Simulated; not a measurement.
Input (RPA@PBE/cc-pVTZ):

Input:
```yaml
crystal:
  periodic: [false, false, false]
  atoms:
    - {symbol: C, position_ang: [2.55092980, 0.05999995, -0.38148346]}
    - {symbol: C, position_ang: [1.13582222, 0.45689305, -0.78758578]}
    - {symbol: C, position_ang: [0.02592254, -0.19855405, 0.07141675]}
    - {symbol: C, position_ang: [0.13510911, 0.19360314, 1.50349011]}
    - {symbol: C, position_ang: [-1.35786510, 0.14256627, -0.50509109]}
    - {symbol: C, position_ang: [-2.50329334, -0.61640794, 0.15748917]}
    - {symbol: H, position_ang: [2.77519043, 0.37633379, 0.63852734]}
    - {symbol: H, position_ang: [3.29141287, 0.51402166, -1.04251820]}
    - {symbol: H, position_ang: [2.68274392, -1.02401482, -0.42980507]}
    - {symbol: H, position_ang: [1.02399855, 1.54421612, -0.73133825]}
    - {symbol: H, position_ang: [0.96325388, 0.17958024, -1.83228496]}
    - {symbol: H, position_ang: [0.16729708, -1.28446569, -0.00426872]}
    - {symbol: H, position_ang: [0.70911065, -0.38378882, 2.21396004]}
    - {symbol: H, position_ang: [-0.26874901, 1.14236176, 1.83646442]}
    - {symbol: H, position_ang: [-1.35220231, -0.06811366, -1.57854039]}
    - {symbol: H, position_ang: [-1.52120972, 1.22120892, -0.40495286]}
    - {symbol: H, position_ang: [-2.37259314, -1.69559150, 0.04494076]}
    - {symbol: H, position_ang: [-2.55376718, -0.40122154, 1.22639780]}
    - {symbol: H, position_ang: [-3.46423730, -0.34912879, -0.28599590]}
basis:
  gaussian:
    orbitals: cc-pVTZ
hamiltonian:
  xc: pbe
magnetization: {spin_polarized: true, initial_magnetization: 1}
correlation: {method: rpa, electrons: outside_noble_gas}
```

End of the output:

```
WARN dft: RAYON_NUM_THREADS=12 ignored (pool sized by the plan → 12); use --threads N
Functional definition: PBE
integrals: 1.49 GiB planned
2020 factors; integrals over basis functions are off by at most 1.1e-3 eV
0.48 GiB of the device are held for the grids
2.34 GiB of device memory are held for the factors and their scratch space
mean field: 3.00 GiB planned
mean field evaluation 1: about -6404.3484 eV, gradient 6.6e1 eV
mean field evaluation 2: about -6404.3329 eV, gradient 6.6e1 eV
mean field evaluation 4: about -6425.0110 eV, gradient 1.2e1 eV
mean field evaluation 8: about -6425.7167 eV, gradient 2.6e-1 eV
mean field evaluation 16: about -6425.7171 eV, gradient 2.1e-4 eV
mean field -6425.71709986 eV, -236.1407479124 hartree, gradient 3.5e-6 eV, S^2 0.753677; 0 other end points of the search recorded, 0 dependent functions left out
6 core orbitals not correlated
reference -6388.14490006 eV, -234.7599950369 hartree; 19, 18 occupied and 337, 338 virtual orbitals, 2020 factors
Total energy: -6436.17457836 eV, -236.5250531590 hartree
```
